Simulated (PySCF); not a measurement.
[PySCF: GIAO PBE0/pcSseg-1 shieldings; structure optimised with GFN2-xTB; no solvent model; rapidly exchanging positions averaged; single conformer; no relativistic terms]

References, each an isolated molecule treated in the same way: TMS for 1H (σ = 31.72 ppm) and 13C (σ = 186.93 ppm). Acid and N–H amide carbonyl carbons lie up to 10 ppm further downfield in solution (hydrogen bonding). Shifts are as computed. Against solution values, carbons near 30 ppm lie about +3 ppm off and those near 130 ppm about +5 ppm. Of 1211 compounds with measured shifts, 218 miss one by over three times the rms of a fit or turn the order of signals round; such compounds aren't used in these exercises. OH and NH positions are gas-phase values without hydrogen bonding to other molecules.

(1) Order these molecules by the shift of their most deshielded carbon, lowest δ first.
A. C#CC(=O)NC
B. O=C=PC(F)=C(F)F
C. COc1ccon1
D. C=N[SiH](OC)OC
E. c1ccc2pcoc2c1

(2) Order these molecules by the shift of their most shielded carbon, lowest δ first.
A. COc1ccon1
B. c1ccc2pcoc2c1
C. C#CC(=O)NC
D. O=C=PC(F)=C(F)F
E. C=N[SiH](OC)OC

(3) How many 13C and 1H signals does each give (equivalence by symmetry and fast rotation, but not about amide C–N or C=N bonds)? `C=N[SiH](OC)OC`, `COc1ccon1`, `c1ccc2pcoc2c1`, `O=C=PC(F)=C(F)F`, `C#CC(=O)NC`

Answers

(1) A (153.4 ppm, amide carbonyl carbon), D (171.9 ppm, C=N carbon), C (178.9 ppm, aromatic carbon bearing oxygen), E (194.0 ppm, aromatic CH next to the ring oxygen), B (221.0 ppm, central carbon of a heterocumulene).

(2) C (26.0 ppm, methyl carbon bonded to N), E (51.4 ppm, methyl carbon bonded to O), A (58.0 ppm, methyl carbon bonded to O), B (119.2 ppm, aromatic CH), D (124.2 ppm, fully substituted alkene carbon).

(3) C=N[SiH](OC)OC: 2 C, 4 H; COc1ccon1: 4 C, 3 H; c1ccc2pcoc2c1: 7 C, 5 H; O=C=PC(F)=C(F)F: 3 C, 0 H; C#CC(=O)NC: 4 C, 3 H.

Time and hardware: 5 timed runs behind this (PBE0/pcSseg-1 NMR shielding; inputs of 8 to 16 atoms) needed 12 to 93 s of wall time each (median 33 s), on one thread of Arm Neoverse V1 (where recorded). Some hosts were shared with other jobs.
